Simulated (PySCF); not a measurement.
Several species in one continuum solvent.

Computed with PySCF at CAM-B3LYP/def2-SVPD, non-relativistic, each on one gas-phase PBE0-D3(BJ)/def2-SVP geometry that isn't relaxed in the solvent. The solvent is an IEF-PCM continuum (van der Waals radii × 1.2). Only the electrostatic response of the medium enters. Spin–orbit coupling is left out although an atom past zinc is present.

Task: Order them by E(solvent) − E(gas) in chloroform (ε = 4.711), most negative first (kcal/mol).
A. `[H]/[N:1]=[CH:2]\[SiH2:3][SH:4]` with N1–C2–Si3–S4 -124°, C2–Si3–S4–H 59°
B. `[H]/[N:1]=[CH:2]\[GeH:3]([GeH3:4])[GeH3:5]` with N1–C2–Ge3–Ge4 -113°
C. `[CH3:1][C:2]#[C:3][BH:4][O:5][C:6]([F:7])([F:8])[F:9]` with C3–B4–O5–C6 -1°
D. `[CH3:1][C:2](=[O:3])[O:4][c:5]1[cH:6][cH:7][n:8][cH:9][cH:10]1` with C1–C2–O4–C5 177°, C2–O4–C5–C6 1°

Result: D (-5.2), A (-4.2), B (-3.2), C (-2.3).

```tsv
SMILES	charge	ΔE (kcal/mol)	polarisation term (kcal/mol)	HOMO shift (eV)	dipole gas (D)	dipole solvent (D)	atoms	lowest singlet, gas (eV)	lowest singlet, solvent (eV)
CC(=O)Oc1ccncc1	0	-5.2	-5.8	-0.06	3.48	4.29	17	5.17	5.31
[H]/N=C\[SiH2]S	0	-4.2	-4.8	+0.06	1.21	1.46	9	4.26	4.33
[H]/N=[CH]\[GeH]([GeH3])[GeH3]	0	-3.2	-3.7	+0.01	2.03	2.52	14	4.39	4.45
CC#CBOC(F)(F)F	0	-2.3	-2.5	+0.08	3.15	3.67	13	4.55	4.54
```

The polarisation term is half the interaction of the solute with the induced surface charges. Singlets are vertical TDDFT energies (frozen core, non-equilibrium response), the lowest in each medium.

Time and hardware: 8 timed runs behind this (TDDFT CAM-B3LYP/def2-SVPD; inputs of 9 to 17 atoms) needed 15 s to 9.9 min of wall time each (median 1.8 min), on one thread of Arm Neoverse N1 or Intel Xeon at 2.7 GHz (where recorded). Some hosts were shared, so the times are rough.
